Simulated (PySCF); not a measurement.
## ¹⁹F shieldings along a series

GIAO PBE0/pcSseg-1 on GFN2-xTB geometries (PySCF, gas phase, non-relativistic):

| SMILES | IAO charge (e) of F | σ(F) (ppm) |
| --- | --- | --- |
| FCC1=C(C2CCCC2)C1 | -0.327 | 422.0 |
| CC#CC1=C(CF)C1 | -0.320 | 426.2 |
| FCC1=C(C[SiH3])C1 | -0.330 | 419.4 |
| C=CCC1=C(CF)C1 | -0.328 | 423.1 |
| C=C(C)C1=C(CF)C1 | -0.326 | 419.1 |
| CC(C)OC1=C(CF)C1 | -0.338 | 410.9 |

Task: Fit σ(F) as a line in the IAO charge of F. How well does it hold?

Result: σ = 690.0 + 822.3 x, with x in e; correlation +0.93, rms deviation 1.8 ppm, largest 2.8 ppm at `C=CCC1=C(CF)C1`. A charge says how many electrons sit at the atom, not how easily they circulate, so such a line holds only within like compounds.

Task: A further member, `C=CC1=C(CF)C1`, has x = -0.324. What does the line predict, and what does the calculation give?

Result: The line gives 423.6 ppm; the calculation 423.4 ppm, a difference of -0.2 ppm, within the usual scatter of the fit.

Cost: 7 timed runs behind this (PBE0/pcSseg-1 NMR shielding; inputs of 14 to 23 atoms) needed 41 to 90 s of wall time each (median 56 s), on one thread of Arm Neoverse N1 or Arm Neoverse V1. The hosts were shared with other jobs, which can slow a run.
